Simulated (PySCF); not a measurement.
# How the method moves the HOMO and LUMO of `O[Si@@H]1OC[C@@H]1Cl`

C2H5ClO2Si.
Z-matrix (Å and degrees, PBE0-D3(BJ)/def2-SVP geometry), rows numbered from 1:
```
O 
Si  1  1.6421
O   2  1.6869  1  117.79
C   3  1.4337  2   94.90  1  -116.12
C   4  1.5403  3  101.82  2     3.68
Cl  5  1.7955  2  111.42  1     6.01
H   1  0.9658  2  114.51  3    66.45
H   2  1.4792  1  105.86  3   129.26
H   4  1.1023  3  111.12  2   124.20
H   4  1.1038  3  110.53  2  -115.11
H   5  1.0965  2  123.35  1  -124.53
```

Basis pcSseg-2 throughout (PySCF), one geometry. One conformer (not necessarily the lowest) at the PBE0-D3(BJ)/def2-SVP geometry, without solvent, vibrations or thermal averaging.

**Question.** How do the orbital energies, the gap and the dipole change with the method?

**Answer.** 
| method | kind | HOMO (eV) | LUMO (eV) | gap (eV) | μ (D) | SCF cycles |
| --- | --- | --- | --- | --- | --- | --- |
| BLYP | GGA | -6.66 | -1.10 | 5.56 | 1.62 | 17 |
| OPBE | GGA | -6.73 | -1.10 | 5.63 | 1.48 | 16 |
| B97-D | GGA | -6.77 | -1.10 | 5.67 | 1.59 | 16 |
| PBE | GGA | -6.78 | -1.23 | 5.55 | 1.59 | 17 |
| KT2 | GGA | -6.87 | -1.33 | 5.54 | 1.59 | 17 |
| KT3 | GGA | -6.88 | -1.27 | 5.61 | 1.54 | 16 |
| BP86 | GGA | -6.88 | -1.29 | 5.59 | 1.60 | 17 |
| LDA | LDA | -6.93 | -1.47 | 5.46 | 1.69 | 16 |
| B97-2 | global hybrid | -7.85 | -0.25 | 7.60 | 1.67 | 14 |
| B3LYP | global hybrid | -7.89 | -0.47 | 7.42 | 1.72 | 14 |
| PBE0 | global hybrid | -8.10 | -0.22 | 7.88 | 1.70 | 14 |
| mPW1PW91 | global hybrid | -8.13 | -0.22 | 7.90 | 1.70 | 14 |
| BHandHLYP | global hybrid | -9.33 | 0.72 | 10.06 | 1.83 | 13 |
| CAM-B3LYP | range-separated hybrid | -9.49 | 0.81 | 10.30 | 1.79 | 13 |
| wB97X-D | range-separated hybrid | -9.96 | 1.60 | 11.56 | 1.73 | 14 |
| LC-wPBE | range-separated hybrid | -10.84 | 2.03 | 12.87 | 1.78 | 14 |
| HF | Hartree–Fock | -11.21 | 2.55 | 13.76 | 1.93 | 11 |

The HOMO spans 4.55 eV, from BLYP down to HF, and the gap runs from 5.46 eV (LDA) to 13.76 eV (HF). Over the methods BLYP (0 %), OPBE (0 %), B97-D (0 %), PBE (0 %), KT2 (0 %), KT3 (0 %), BP86 (0 %), LDA (0 %), B97-2 (21 %), B3LYP (20 %), PBE0 (25 %), mPW1PW91 (25 %), BHandHLYP (50 %), HF (100 %), a straight line through the gap against the share of exact exchange rises by 0.84 eV for each 10 % (correlation coefficient 0.998). The dipole ranges from 1.48 D (OPBE) to 1.93 D (HF). This basis has no diffuse functions.

Run times: 17 timed runs behind this (inputs of 11 atoms) took 27 to 75 s of wall time each (median 61 s), on one thread of Arm Neoverse V1. Among them: HF/pcSseg-2 NMR shielding, 27 s; BHandHLYP/pcSseg-2 NMR shielding, 46 s; LDA/pcSseg-2 NMR shielding, 50 s; wB97X-D/pcSseg-2 NMR shielding, 61 s; BLYP/pcSseg-2 NMR shielding, 62 s; LC-wPBE/pcSseg-2 NMR shielding, 75 s. This isn't a like-for-like benchmark. The hosts were shared, so the times are rough.
